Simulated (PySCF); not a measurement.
Compound: C6H13AlO.
Structure used (PBE0-D3(BJ)/def2-SVP), in Å, numbered top down from 1:
```
atom  x, y, z in Å
C1     3.4057   -0.4892    0.2729
C2     2.8396    0.8623   -0.1203
O3     1.4548    0.9274   -0.0070
Al4    0.1451    0.4802    0.9831
C5    -1.6485    0.8619    0.2979
C6    -1.8408    0.5348   -1.2079
C7    -2.4382   -0.8206   -0.7870
C8    -2.6991   -0.2362    0.6132
H9     3.1783   -0.7241    1.3249
H10    4.4997   -0.5100    0.1492
H11    2.9769   -1.2861   -0.3557
H12    3.1182    1.0857   -1.1669
H13    3.3096    1.6521    0.4972
H14    0.4150   -0.2317    2.3822
H15   -1.9337    1.8874    0.5969
H16   -0.9571    0.5297   -1.8657
H17   -2.6054    1.1804   -1.6710
H18   -1.6672   -1.6102   -0.7578
H19   -3.2973   -1.2091   -1.3550
H20   -3.7169    0.1807    0.6895
H21   -2.5420   -0.8958    1.4836
```

Computed, not measured: PySCF, TDDFT B3LYP/def2-SVPD, vertical, gas phase, core orbitals frozen in the response.

Transition dipole moments from the ground state, in atomic units and in the frame of the coordinates above (overall signs are arbitrary), for the states with f of 0.002 or more among the lowest 9:

```
state  E (eV)      μx      μy      μz
   S2   5.803   0.169   0.198   0.067
   S3   6.155   0.668   0.065  -0.156
   S4   6.210   0.347  -0.057   0.213
   S6   6.676   0.247   0.001  -0.103
   S7   6.704   0.140   0.028   0.089
   S8   6.764  -0.027  -0.109   0.009
   S9   6.900  -0.075  -0.193  -0.001
```

What oscillator strength does each state have?

f = (2/3) ΔE |μ|² with ΔE in hartree (27.2114 eV).

| state | \|μ\|² (au) | \|μ\| (D) | f |
| --- | --- | --- | --- |
| S2 | 0.072 | 0.68 | 0.010 |
| S3 | 0.475 | 1.75 | 0.072 |
| S4 | 0.169 | 1.04 | 0.026 |
| S6 | 0.072 | 0.68 | 0.012 |
| S7 | 0.028 | 0.43 | 0.005 |
| S8 | 0.013 | 0.29 | 0.002 |
| S9 | 0.043 | 0.53 | 0.007 |

Which bond between heavy atoms lies closest to the direction of the S3 transition dipole?

C2–O3, at 12° from it; next O3–Al4 at 26°.

What angle do the transition dipoles of S2 and S3 make?

|cos θ| = |μa·μb| / (|μa| |μb|) = 0.62, so θ ≈ 51° (taken between 0 and 90°, since the signs are arbitrary).

How is the summed strength of these states shared among x, y and z?

(2/3) Σ ΔE μα² gives 0.104 for x, 0.015 for y and 0.014 for z, 0.133 in all.

All these states lie below the vertical ionisation energy of 8.92 eV (ΔSCF).

The run took 6.7 min of wall time on an Arm Neoverse V1 with one thread, on a shared host.

One conformer stands for the species.
